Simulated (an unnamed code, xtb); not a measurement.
PBE against B3LYP (VWN5) for H8NSi3 (SMILES [SiH2]N([SiH3])[SiH3]), multiplicity 2. Each level is taken at its own relaxed geometries (xtb for GFN2-xTB; the unnamed code for the rest; where no basis is named, def2-TZVP; DFT functionals carry a dispersion term only where D3 is named).

The structure compared is the lowest at B3LYP (VWN5) among those that both levels reach and that pass the checks made (modes over 15 cm⁻¹, clear bonding, no singlet with degenerate open orbitals and, where defined, T1 under 0.022 for singlets or 0.03 for open shells and <S²> within 0.1 of the pure value). Its geometry at PBE:

```xyz
12

Si    -1.6981     0.9474    -0.1403
N     -0.1715     0.0871    -0.0909
Si    -0.0793    -1.5927    -0.5921
Si     1.2888     0.9433     0.3809
H     -2.7843     0.1013     0.4648
H     -1.5158     2.2083     0.6603
H     -1.4648    -2.0398    -0.9309
H      0.4684    -2.4428     0.5105
H      0.8025    -1.7526    -1.7895
H      2.4582     0.0888     0.0047
H      1.3182     1.1966     1.8543
H      1.3780     2.2550    -0.3316
```
Charge 0, spin multiplicity 2.

```json
[
 {"quantity": "mean N–Si bond (Å)", "GFN2-xTB": "1.744", "PBE": "1.755", "B3LYP (VWN5)": "…"},
 {"quantity": "mean Si–H bond (Å)", "GFN2-xTB": "1.463", "PBE": "1.498", "B3LYP (VWN5)": "…"},
 {"quantity": "highest mode (cm⁻¹)", "GFN2-xTB": "2286", "PBE": "2174", "B3LYP (VWN5)": "…"},
 {"quantity": "harmonic zero-point energy (kcal/mol)", "GFN2-xTB": "43.08", "PBE": "43.94", "B3LYP (VWN5)": "…"}
]
```

Problem. Estimate the withheld B3LYP (VWN5) values from the levels shown.

Solution. 
- mean N–Si bond (Å), B3LYP (VWN5): 1.748
- mean Si–H bond (Å), B3LYP (VWN5): 1.484
- highest mode (cm⁻¹), B3LYP (VWN5): 2235
- harmonic zero-point energy (kcal/mol), B3LYP (VWN5): 45.62

PBE − B3LYP (VWN5): mean N–Si bond (Å) +0.007; mean Si–H bond (Å) +0.014; highest mode (cm⁻¹) -62; harmonic zero-point energy (kcal/mol) -1.68.

The ab initio and DFT runs are unrestricted. Only some starts were tried; other isomers or loose complexes may lie lower. Modes are matched by rank, not by symmetry. 

B3LYP (VWN5) is itself an approximate functional, so these are differences between two approximations. Differences are taken before rounding.
Like structures have the same bonds, angles within 12° and torsions within 30°; open shells and d-metal species must also agree within 0.045 Å and 12 % in the top mode, and such a diatomic may not be both longer by over 0.015 Å and stiffer by over 3 % at one level, to screen out the grossest mismatches of electronic state.
GFN2-xTB: This xTB method has no spin polarisation; the multiplicity only sets the occupations.
Bonds are judged by distance (1.2 times the sum of covalent radii, 1.32 for bridging hydrogen, 1.5 where pieces are held stiffly; atoms across a flat four-ring of two O, N, S or halogen bridges, and doubly bridged s-block atoms, are not joined).
